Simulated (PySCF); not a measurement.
Cost of excited-state runs on `C(/N)(O)=C/C=C\C=[NH2+]`, [C₅H₉N₂O]+, charge +1

Geometry:
```tsv
atom	x (Å)	y (Å)	z (Å)
N1	-2.089	-0.164	-1.863
C2	-2.030	-0.173	-0.532
O3	-3.144	-0.273	0.161
C4	-0.849	-0.080	0.216
C5	0.425	0.017	-0.302
C6	1.619	0.119	0.414
C7	1.733	0.158	1.785
N8	2.887	0.259	2.422
H9	-2.964	-0.232	-2.359
H10	-1.252	-0.084	-2.416
H11	-3.950	-0.334	-0.373
H12	-1.009	-0.095	1.282
H13	0.542	0.014	-1.378
H14	2.533	0.174	-0.162
H15	0.852	0.109	2.410
H16	3.754	0.310	1.906
H17	2.936	0.288	3.428
```

Total charge +1.

PySCF with density fitting, on 1 thread of an Arm Neoverse V2, shared host. Command: `OMP_NUM_THREADS=1 python excited_run.py task.json out`

**Question.** How long does this run take, and how much memory?
- vibronic structure, B3LYP/def2-SVP; full response

**Answer.** 
| run | level | basis functions | wall time | peak memory (GiB) |
| --- | --- | --- | --- | --- |
| vibronic structure | B3LYP/def2-SVP | 157 | 27 s | 0.86 |

Times from a shared host are rough.
